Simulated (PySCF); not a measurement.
Ligand exchange on a metal centre used in film growth or etching (Zn N(CH3)2-SH). Isolated molecules, 0 K electronic values unless said otherwise. One relaxed conformer stands for each flexible species; it need not be the lowest.

The LUMO from two functionals at the same geometries (PBE-D3(BJ)/def2-SVP), both in PySCF: PBE-D3(BJ)/def2-TZVP and B3LYP-D3(BJ)/def2-TZVP. B3LYP has the VWN-RPA correlation part, as in Gaussian. 

```tsv
species	B3LYP-D3(BJ)/def2-TZVP (eV)
0 of 2 N(CH3)2 replaced by SH ([Zn(N(CH3)2)2])	-0.55
1 of 2 N(CH3)2 replaced by SH ([Zn(N(CH3)2)(SH)])	-0.95
2 of 2 N(CH3)2 replaced by SH ([Zn(SH)2])	-1.36
```

Q: What does PBE-D3(BJ)/def2-TZVP give for each?

A: 
- 0 of 2 N(CH3)2 replaced by SH ([Zn(N(CH3)2)2]): -1.12
- 1 of 2 N(CH3)2 replaced by SH ([Zn(N(CH3)2)(SH)]): -1.50
- 2 of 2 N(CH3)2 replaced by SH ([Zn(SH)2]): -1.90
Over these rows, drawn at random from the members with no instability flagged (it was tested for open shells, ions and some series alone), PBE minus B3LYP-D3(BJ): mean -0.55 eV, from -0.57 eV to -0.54 eV.
